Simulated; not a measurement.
# Molecular dynamics of C₂H₁₀ClNSi

Input:

```yaml
crystal:
  periodic: [false, false, false]
  atoms:
    - { symbol: Si, position_ang: [0.2611, 0.2788, 1.3697] }
    - { symbol: "N", position_ang: [0.4361, -0.7732, -0.4701] }
    - { symbol: C, position_ang: [-0.5651, -1.6977, -0.9563] }
    - { symbol: H, position_ang: [0.1592, 1.2771, 2.4637] }
    - { symbol: H, position_ang: [-0.8075, -0.649, 1.7163] }
    - { symbol: Cl, position_ang: [2.199, -0.2498, 1.7445] }
    - { symbol: H, position_ang: [0.2116, 0.5179, -0.7244] }
    - { symbol: C, position_ang: [-0.1104, 1.7658, -0.1702] }
    - { symbol: H, position_ang: [1.3691, -1.0878, -0.7067] }
    - { symbol: H, position_ang: [-0.4345, -1.9083, -2.022] }
    - { symbol: H, position_ang: [-0.5243, -2.6452, -0.4122] }
    - { symbol: H, position_ang: [-1.5519, -1.2611, -0.8045] }
    - { symbol: H, position_ang: [-0.9398, 1.6771, -0.8793] }
    - { symbol: H, position_ang: [0.7633, 2.2062, -0.6502] }
    - { symbol: H, position_ang: [-0.4659, 2.5492, 0.5016] }
magnetization:
  spin_polarized: true
basis:
  gaussian: { orbitals: STO-3G }
hamiltonian:
  xc: pbe
md:
  timestep: 0.5
  n_steps: 150
  ensemble: nve
  temperature: 1000.0
  initial_velocities: maxwell_boltzmann
  seed: 36500
```

Command:

```bash
$ dft run input.yaml --threads 1 --pin off --max-ram 2048MiB --backend cpu --events-out ev --progress --plain --runs-dir out
```

It starts from a rough guess of a transition structure, not a stationary point.

Output, in part (warnings, one step line in 5):

```
md step     0: t =     0.00 fs  T =  1000.0 K  F+E_penalty+E_count = -23837.45162589 eV  E_kin = 1.680380 eV  conserved = -23835.77124591 eV  (25 SCF iters)
md step     5: t =     2.50 fs  T =  1341.0 K  F+E_penalty+E_count = -23838.03529767 eV  E_kin = 2.253319 eV  conserved = -23835.78197837 eV  (26 SCF iters)
md step    10: t =     5.00 fs  T =   860.8 K  F+E_penalty+E_count = -23837.20203853 eV  E_kin = 1.446407 eV  conserved = -23835.75563124 eV  (26 SCF iters)
md step    15: t =     7.50 fs  T =  1384.5 K  F+E_penalty+E_count = -23838.10363638 eV  E_kin = 2.326465 eV  conserved = -23835.77717099 eV  (26 SCF iters)
md step    20: t =    10.00 fs  T =  1087.4 K  F+E_penalty+E_count = -23837.59855131 eV  E_kin = 1.827200 eV  conserved = -23835.77135087 eV  (28 SCF iters)
md step    25: t =    12.50 fs  T =  1495.9 K  F+E_penalty+E_count = -23838.29103007 eV  E_kin = 2.513687 eV  conserved = -23835.77734295 eV  (27 SCF iters)
md step    30: t =    15.00 fs  T =  1154.7 K  F+E_penalty+E_count = -23837.69899011 eV  E_kin = 1.940419 eV  conserved = -23835.75857148 eV  (25 SCF iters)
md step    35: t =    17.50 fs  T =  1851.1 K  F+E_penalty+E_count = -23838.89515662 eV  E_kin = 3.110569 eV  conserved = -23835.78458746 eV  (26 SCF iters)
md step    40: t =    20.00 fs  T =  1511.6 K  F+E_penalty+E_count = -23838.31309877 eV  E_kin = 2.540045 eV  conserved = -23835.77305388 eV  (28 SCF iters)
md step    45: t =    22.50 fs  T =  1517.6 K  F+E_penalty+E_count = -23838.32170733 eV  E_kin = 2.550118 eV  conserved = -23835.77158935 eV  (26 SCF iters)
md step    50: t =    25.00 fs  T =  1599.3 K  F+E_penalty+E_count = -23838.46009336 eV  E_kin = 2.687438 eV  conserved = -23835.77265503 eV  (26 SCF iters)
md step    55: t =    27.50 fs  T =  1937.4 K  F+E_penalty+E_count = -23839.03859684 eV  E_kin = 3.255503 eV  conserved = -23835.78309367 eV  (26 SCF iters)
md step    60: t =    30.00 fs  T =  1681.4 K  F+E_penalty+E_count = -23838.60100475 eV  E_kin = 2.825321 eV  conserved = -23835.77568370 eV  (26 SCF iters)
md step    65: t =    32.50 fs  T =  1485.3 K  F+E_penalty+E_count = -23838.26820715 eV  E_kin = 2.495901 eV  conserved = -23835.77230605 eV  (26 SCF iters)
md step    70: t =    35.00 fs  T =  1299.5 K  F+E_penalty+E_count = -23837.95547659 eV  E_kin = 2.183654 eV  conserved = -23835.77182229 eV  (26 SCF iters)
md step    75: t =    37.50 fs  T =  1361.1 K  F+E_penalty+E_count = -23838.06540322 eV  E_kin = 2.287116 eV  conserved = -23835.77828753 eV  (26 SCF iters)
md step    80: t =    40.00 fs  T =  1321.8 K  F+E_penalty+E_count = -23837.99775193 eV  E_kin = 2.221059 eV  conserved = -23835.77669279 eV  (28 SCF iters)
md step    85: t =    42.50 fs  T =  1220.3 K  F+E_penalty+E_count = -23837.82287981 eV  E_kin = 2.050606 eV  conserved = -23835.77227429 eV  (28 SCF iters)
md step    90: t =    45.00 fs  T =  1189.8 K  F+E_penalty+E_count = -23837.77442866 eV  E_kin = 1.999292 eV  conserved = -23835.77513643 eV  (27 SCF iters)
md step    95: t =    47.50 fs  T =  1247.1 K  F+E_penalty+E_count = -23837.87276680 eV  E_kin = 2.095599 eV  conserved = -23835.77716737 eV  (27 SCF iters)
md step   100: t =    50.00 fs  T =  1430.3 K  F+E_penalty+E_count = -23838.18313119 eV  E_kin = 2.403370 eV  conserved = -23835.77976090 eV  (28 SCF iters)
md step   105: t =    52.50 fs  T =  1312.4 K  F+E_penalty+E_count = -23837.97605992 eV  E_kin = 2.205252 eV  conserved = -23835.77080772 eV  (27 SCF iters)
md step   110: t =    55.00 fs  T =  1589.7 K  F+E_penalty+E_count = -23838.44860599 eV  E_kin = 2.671291 eV  conserved = -23835.77731528 eV  (26 SCF iters)
md step   115: t =    57.50 fs  T =  1650.4 K  F+E_penalty+E_count = -23838.55446230 eV  E_kin = 2.773355 eV  conserved = -23835.78110692 eV  (26 SCF iters)
md step   120: t =    60.00 fs  T =  1911.2 K  F+E_penalty+E_count = -23838.99753097 eV  E_kin = 3.211552 eV  conserved = -23835.78597861 eV  (24 SCF iters)
md step   125: t =    62.50 fs  T =  1531.7 K  F+E_penalty+E_count = -23838.34537508 eV  E_kin = 2.573866 eV  conserved = -23835.77150864 eV  (26 SCF iters)
md step   126: t =    63.00 fs  T =  1507.3 K  F+E_penalty+E_count = -23838.30600105 eV  E_kin = 2.532888 eV  conserved = -23835.77311281 eV  (26 SCF iters)
Error: SIGTERM received: run cancelled behind 995 evaluations of the mean field
```

The run was cut off at its time limit. The conserved energy stayed within 1.6 meV per atom of its start (net change -0.12 meV per atom), so there is no drift, though single steps change it by up to 24 meV in the whole system, a sign of fast motions only just resolved. The kinetic energy rose, since the run started high on the potential surface and went downhill. It ends in pieces (CH5ClSi + CH5N), so much of that is their flight and rotation, not heat. The run was cut off by its time limit. A run of 0.063 ps of so small a system gives no equilibrium averages. Limits of this set-up: minimal basis.

The planned step would form Si1–C8, N2–H7 and break Si1–N2, H7–C8. These pairs go: Si1–C8 2.17 → 1.74 Å, N2–H7 1.33 → 1.10 Å, Si1–N2 2.13 → 3.50 Å, H7–C8 1.40 → 4.67 Å. In the last frame they stand as after the step (other bonds may differ from the relaxed reactants and products). It ends as CH5ClSi + CH5N. Pairs count as bonded within 1.25 times the sum of covalent radii (0.12 Å more for H–H).

Last frame:

```xyz
15
Properties=species:S:1:pos:R:3
Si 0.216 0.718 1.620
N 0.766 -1.343 -1.158
C -0.515 -1.988 -1.196
H -0.038 1.197 2.970
H -0.657 -0.428 1.393
Cl 2.121 -0.262 1.661
H 1.344 -1.696 -2.018
C -0.240 1.932 0.457
H 1.463 -1.529 -0.118
H -0.703 -2.966 -0.735
H -1.123 -1.305 -0.527
H -1.044 -1.903 -2.139
H -1.321 2.181 0.323
H 0.125 1.718 -0.525
H 0.102 2.982 0.758
```

Run time: 15 min on 1 thread of Intel(R) Xeon(R) Platinum 8259CL CPU @ 2.50GHz (Skylake/Cascade Lake), with other jobs on the host, peak memory 0.14 GiB.
